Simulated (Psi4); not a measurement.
allene (C₃H₄), singlet, at a GFN2-xTB geometry.

Psi4 was given this input:
```
memory 2 GB

molecule {
0 1
  C    -0.00000000   -0.00000000    0.00000000
  C    -0.02428489   -0.00797595    1.29323327
  C     0.02428489    0.00797595   -1.29323327
  H    -0.02279966    0.90521058    1.86629685
  H    -0.04707169   -0.92815861    1.85453385
  H     0.95147753   -0.00077006   -1.84327965
  H    -0.88160618    0.02371808   -1.87755105
}

set basis sto-3g

energy('tpss')
print_variables()
```

**Question.** Predict the nuclear repulsion energy from TPSS/STO-3G in Psi4.

**Answer.** 59.7032 Eh

**Question.** Predict the number of basis functions from TPSS/STO-3G.

**Answer.** 19
